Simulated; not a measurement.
Reaction: HI (iodane, SMILES I) → I (doublet) + H (doublet) (the H-I bond breaks)
Each species at its own B3LYP-D3(BJ)/def2-TZVP minimum.

Total energies in hartree. Open shells are spin-unrestricted; no spin-orbit coupling. Cores are frozen in correlated methods (noble-gas shells, and filled d and f shells in the p block). Past Kr the def2 sets carry scalar-relativistic core potentials. Where a partner has so few electrons that a lower coupled-cluster level is exact, that level stands in. Spin-orbit terms, left out, reach several kcal/mol for Br and I, and more for heavier atoms.

```csv
species,HF/def2-TZVPP,CCSD(T)/def2-TZVPP,HF/def2-QZVPP,CCSD(T)/def2-QZVPP,CCSDT(Q)/def2-QZVPP
"1: HI (iodane, SMILES I)",-297.24250,-297.41767,-297.24396,-297.43943,-297.44032
2: I (doublet),-296.65857,-296.79430,-296.65973,-296.81374,-296.81455
3: H (doublet),-0.49981,-0.49981,-0.49998,-0.49998,-0.49998
```

Question: Work out the bond dissociation energy (enthalpy at 298 K, B3LYP-D3(BJ) rigid-rotor harmonic-oscillator terms) in kJ/mol: take Hartree-Fock from def2-QZVPP, extrapolate the CCSD(T) correlation energy as X^-3 (X = 3, 4), and add CCSDT(Q) - CCSD(T) in def2-QZVPP. The further terms named in the bracket sum to -0.00382 hartree. 1 hartree = 2625.5 kJ/mol.

Answer: 
Species 1: correlation (64·(-0.19547) - 27·(-0.17517))/37 = -0.21028; step -0.00089; E1 = -297.24396 + (-0.21028) + (-0.00089) = -297.45513
Species 2: correlation (64·(-0.15401) - 27·(-0.13573))/37 = -0.16735; step -0.00081; E2 = -296.65973 + (-0.16735) + (-0.00081) = -296.82789
Species 3: correlation (64·(0.00000) - 27·(0.00000))/37 = 0.00000; step +0.00000; E3 = -0.49998 + (0.00000) + (+0.00000) = -0.49998
-1·E1 +1·E2 +1·E3 -0.00382 = 0.12344 hartree = 324.1 kJ/mol. From measured enthalpies of formation at 298 K: 71.3 kcal/mol (Active Thermochemical Tables 1.112 (ions: stationary electron), as tabulated in the package chemicals). The calculations leave out spin-orbit terms. The composite differs from it by +25.8 kJ/mol; core and spin-orbit terms are not in it. The gap comes mainly from the missing spin-orbit coupling, which lowers the open-shell iodine atom far more than closed-shell HI and so weakens the bond.
